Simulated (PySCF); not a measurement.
A PySCF script (with the pyscf-properties extension) for the NMR shieldings of `InChI=1S/C4H8BClO/c5-3-1-7-2-4(3)6/h3-4H,1-2,5H2/t3-,4-/m1/s1`, on a GFN2-xTB geometry:

```python
import basis_set_exchange as bse
import numpy as np
from pyscf import gto, dft
from pyscf.prop import nmr

atoms = """
B     2.099341    0.006650   -0.281675
C     0.637995    0.252719    0.230014
C    -0.043757   -0.867119    1.042225
O    -1.409223   -0.519299    1.079057
C    -1.738324   -0.036465   -0.202236
C    -0.461989    0.601445   -0.787727
Cl   -0.632227    2.366231   -0.987320
H     2.856046   -0.534610    0.423089
H     2.432927    0.385099   -1.333768
H     0.724741    1.111014    0.913711
H     0.313501   -0.940729    2.068420
H     0.087918   -1.837670    0.539942
H    -2.063918   -0.866472   -0.847025
H    -2.560264    0.672716   -0.094337
H    -0.247182    0.214479   -1.784281
"""
names = dict.fromkeys(["B", "C", "O", "Cl", "H"], "pcSseg-1")
basis = {el: gto.basis.parse(bse.get_basis(n, elements=[el], fmt="nwchem")) for el, n in names.items()}
mol = gto.M(atom=atoms, basis=basis, charge=0, verbose=0)
mf = dft.RKS(mol, xc="PBE0")
mf.grids.level = 2
mf.grids.alignment = dft.numint.BLKSIZE   # the property module wants whole blocks of grid points
mf.conv_tol = 1e-9
mf.kernel()

calc = nmr.RKS(mf)   # GIAO
C = mf.mo_coeff
Co = C[:, mf.mo_occ > 0]
resp = mf.gen_response(singlet=True, hermi=2)
def vind(x):   # induced exchange potential for any number of trial vectors
    d = np.einsum("pi,xij,qj->xpq", C, 2 * x.reshape(-1, C.shape[1], Co.shape[1]), Co, optimize=True)
    return np.einsum("xpq,pi,qj->xij", resp(d - d.transpose(0, 2, 1)), C, Co, optimize=True).ravel()
mo1, _ = nmr.rhf.solve_mo1(calc, with_cphf=vind)
sigma = calc.kernel(mo1)
for i, s in enumerate(sigma):   # ppm
    print("%2d %-2s %9.2f" % (i, mol.atom_pure_symbol(i), np.trace(s) / 3))
```

**Question.** What are the results?

**Answer.** 
```
 0 B      11.72
 1 C     124.31
 2 C     114.24
 3 O     269.98
 4 C     104.75
 5 C     120.36
 6 Cl    752.23
 7 H      23.82
 8 H      23.55
 9 H      29.47
10 H      27.09
11 H      28.25
12 H      27.54
13 H      27.40
14 H      27.39
```

These numbers come from an equivalent density-fitted implementation of the same equations, which agrees with the script to about 0.01 ppm for H and up to a few tenths of a ppm for heavy atoms, so last digits may differ.

Size and cost of the density-fitted run: 166 basis functions, 52 s wall time on 1 thread of an Arm Neoverse N1, shared host; peak memory 0.75 GiB.
